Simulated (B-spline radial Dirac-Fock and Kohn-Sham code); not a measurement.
**Pa³⁺: N7-O45O45 lines in intermediate coupling**

System: protactinium as Pa³⁺ in the configuration [Rn] 5f2, inside a Watson sphere of charge -3 and radius 2 Å (a model of the Madelung potential; inside it an electron's potential energy is raised by 21.6 eV).

Level of theory: ΔSCF Dirac-Fock with Breit, self-energy and vacuum polarisation, finite nucleus, configuration average; a radial B-spline solver. The two-hole levels come from diagonalising the Coulomb interaction among the jj configurations; intensities are independent-particle Coulomb rates. Kinetic energies are from the vacuum level. No correlation. Open outer shells are spectators and are not coupled to the holes.

```tsv
kinetic energy (eV)	J	leading jj holes (weight)	leading LS term (weight)	intensity (%)
125.8	0	O4O4 (0.95)	¹S0 (0.62)	6.3
131.1	2	O4O4 (0.97)	³F2 (0.52)	2.5
136.4	4	O4O5 (0.98)	¹G4 (0.90)	40.5
136.9	1	O4O5 (1.00)	³P1 (1.00)	3.3
137.9	2	O4O5 (0.97)	³P2 (0.51)	5.8
139.7	3	O4O5 (1.00)	³F3 (1.00)	5.6
141.3	0	O5O5 (0.95)	³P0 (0.62)	7.0
145.0	2	O5O5 (0.99)	¹D2 (0.49)	13.4
146.8	4	O5O5 (0.98)	³F4 (0.90)	15.6
```

The strongest line, by its leading LS label ¹G4, lies at 136.4 eV. The mean weight of the leading component is 0.98 in jj and 0.73 in LS coupling, so jj labels describe these levels better.

Values without a named source are computed, but for edge energies of neutral atoms, which are taken from tables.
